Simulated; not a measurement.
Minus the highest occupied eigenvalue as an estimate of the ionisation energy, Pu60+ to Pu79+. The LB94 potential has the -1/r tail that LDA and GGA lack but no energy functional. All-electron calculation, scalar-relativistic Kohn-Sham, LB94 model potential, spin-polarised, spherical densities, finite nucleus; open shells are filled with parallel spins first (spin-orbit coupling, left out, can overturn this in heavy ions); Fermi nuclear charge, rms radius 5.8948 fm. Program: a radial shooting solver on a logarithmic mesh with Libxc functionals.

Pu60+: configuration [Ar] 3d10 4s2 4p4; HOMO 4p down; -e(HOMO) (eV) 4092.0; <r> (bohr) 0.293; IE, NIST (eV) 3993; kind theory
Pu61+: configuration [Ar] 3d10 4s2 4p3; HOMO 4p up; -e(HOMO) (eV) 4178.5; <r> (bohr) 0.292; IE, NIST (eV) 4068; kind theory
Pu62+: configuration [Ar] 3d10 4s2 4p2; HOMO 4p up; -e(HOMO) (eV) 4258.7; <r> (bohr) 0.291; IE, NIST (eV) 4496; kind theory
Pu63+: configuration [Ar] 3d10 4s2 4p1; HOMO 4p up; -e(HOMO) (eV) 4339.5; <r> (bohr) 0.289; IE, NIST (eV) 4585; kind theory
Pu64+: configuration [Ar] 3d10 4s2; HOMO 4s; -e(HOMO) (eV) 4850.1; <r> (bohr) 0.276; IE, NIST (eV) 4807; kind theory
Pu65+: configuration [Ar] 3d10 4s1; HOMO 4s up; -e(HOMO) (eV) 4937.6; <r> (bohr) 0.275; IE, NIST (eV) 4890; kind theory
Pu66+: configuration [Ar] 3d10; HOMO 3d; -e(HOMO) (eV) 7891.4; <r> (bohr) 0.130; IE, NIST (eV) 7830; kind theory
Pu67+: configuration [Ar] 3d9; HOMO 3d down; -e(HOMO) (eV) 8066.5; <r> (bohr) 0.129; IE, NIST (eV) 7990; kind theory
Pu68+: configuration [Ar] 3d8; HOMO 3d down; -e(HOMO) (eV) 8242.7; <r> (bohr) 0.129; IE, NIST (eV) 8170; kind theory
Pu69+: configuration [Ar] 3d7; HOMO 3d down; -e(HOMO) (eV) 8420.0; <r> (bohr) 0.128; IE, NIST (eV) 8360; kind theory
Pu70+: configuration [Ar] 3d6; HOMO 3d down; -e(HOMO) (eV) 8598.1; <r> (bohr) 0.127; IE, NIST (eV) 8540; kind theory
Pu71+: configuration [Ar] 3d5; HOMO 3d up; -e(HOMO) (eV) 8814.6; <r> (bohr) 0.126; IE, NIST (eV) 8710; kind theory
Pu72+: configuration [Ar] 3d4; HOMO 3d up; -e(HOMO) (eV) 8997.9; <r> (bohr) 0.126; IE, NIST (eV) 9130; kind theory
Pu73+: configuration [Ar] 3d3; HOMO 3d up; -e(HOMO) (eV) 9182.2; <r> (bohr) 0.125; IE, NIST (eV) 9310; kind theory
Pu74+: configuration [Ar] 3d2; HOMO 3d up; -e(HOMO) (eV) 9367.6; <r> (bohr) 0.124; IE, NIST (eV) 9520; kind theory
Pu75+: configuration [Ar] 3d1; HOMO 3d up; -e(HOMO) (eV) 9553.8; <r> (bohr) 0.124; IE, NIST (eV) 9700; kind theory
Pu76+: configuration [Ar]; HOMO 3p; -e(HOMO) (eV) 10525.4; <r> (bohr) 0.138; IE, NIST (eV) 10230; kind theory
Pu77+: configuration [Ne] 3s2 3p5; HOMO 3p down; -e(HOMO) (eV) 10693.5; <r> (bohr) 0.137; IE, NIST (eV) 10390; kind theory
Pu78+: configuration [Ne] 3s2 3p4; HOMO 3p down; -e(HOMO) (eV) 10862.1; <r> (bohr) 0.137; IE, NIST (eV) 10570; kind theory
Pu79+: configuration [Ne] 3s2 3p3; HOMO 3p up; -e(HOMO) (eV) 11056.5; <r> (bohr) 0.136; IE, NIST (eV) 10730; kind theory

Reference values: NIST Atomic Spectra Database (exp. = measured, semi-emp. = semi-empirical, theory = theoretical value adopted there). Open shells are spherical and high-spin; term and fine-structure splittings are not resolved. Spin-orbit splitting is averaged out at the scalar-relativistic level.

Run times: 20 timed runs behind this needed 0.22 to 0.36 s of wall time each (median 0.27 s), on one thread (processor not recorded).
